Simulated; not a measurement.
Isolated molecules relaxed with PBE0-D4/def2-TZVP; ΔE leaves out vibrations. CCSD(T)/CBS is the MP2 limit (def2-TZVPP, def2-QZVPP) plus CCSD(T) − MP2 in def2-TZVPP, frozen cores. This one scheme is used for every species. DFT in def2-TZVPP. B3LYP here is the variant with VWN-RPA as its local correlation; programs differ in this. Each species was taken in one conformer, which may not be the lowest.

Consider the formal exchange of groups at a C–N bond: `CNCSC` + `BC` → `CBCSC` + CH₃NH₂.

```tsv
level	ΔE (kJ/mol)
B3LYP	-66.5
HF/CBS(def2)	-63.6
```

(1) What does CCSD(T)/CBS give? (Best estimate.)

Largest T1 diagnostic among the species: 0.010.

Answers

(1) The program gave: -69.5 kJ/mol. The listed levels differ from it by 3.0, 5.9 kJ/mol.

In def2-TZVPP, CCSD(T) changes the Hartree–Fock value by −3.8 kJ/mol (the triples alone add +0.8 kJ/mol) and MP2 changes it by −5.4 kJ/mol.

CCSD(T)/CBS has its own doubt, a few kJ/mol and more with outer-core shells, so smaller differences from it don't rank the levels.

Wall times of runs on species here (7 to 14 atoms): PBE0-D4/def2-TZVPP single point (4 runs), 1.1 to 5.5 s each; CCSD(T)/def2-TZVPP single point (4 runs), 7 s to 5.7 min each. They ran on 2 to 4 threads of AMD EPYC 7R13 or Arm Neoverse V1 (where recorded). Some hosts were shared, so the times are rough. The program was a development build.
